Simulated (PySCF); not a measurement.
## Rn²⁺ (radon, charge +2) across methods

[Xe] 4f14 5d10 6s2 6p3 7s1, high-spin 5S determinant (an excited configuration). Computed with PySCF 2.14 in aug-cc-pVQZ-PP with ECP60MDF (7s7p5d3f2g, 92 functions), with scalar relativity through the core potential.

```tsv
method	E (hartree)	mean ε 6s β (eV)	mean ε 6p α (eV)	mean ε 7s α (eV)	Σ⟨r²⟩ (bohr²)	⟨S²⟩
MN15	-286.4893	-45.291	-31.264	-14.733	60.57	6.001
r2SCAN0	-287.1392	-43.641	-30.930	-14.200	61.22	6.002
UHF	-286.00870	-45.594	-34.061	-15.416	62.34	6.003
LDA	-286.7258	-42.972	-29.060	-13.954	60.52	6.001
r2SCAN	-287.1890	-42.442	-29.627	-13.633	61.20	6.002
PBE	-287.1000	-42.402	-28.963	-13.720	60.74	6.001
M06-L	-287.1926	-42.382	-28.614	-13.465	60.86	6.001
PBE0	-287.0861	-43.576	-30.452	-14.244	60.93	6.001
PBEsol	-286.8435	-42.494	-28.998	-13.772	60.55	6.001
```

Energies and moments cover only the electrons outside the core potential. Spin-orbit coupling, which splits the p, d and f shells strongly at this Z, is absent. Spin-orbit coupling is strong in this species (close to jj coupling), so the high-spin LS determinant is a model state, not a physical level. The outer electron is Rydberg-like, and this basis confines it to a smaller radius and binds it less than a complete one would.
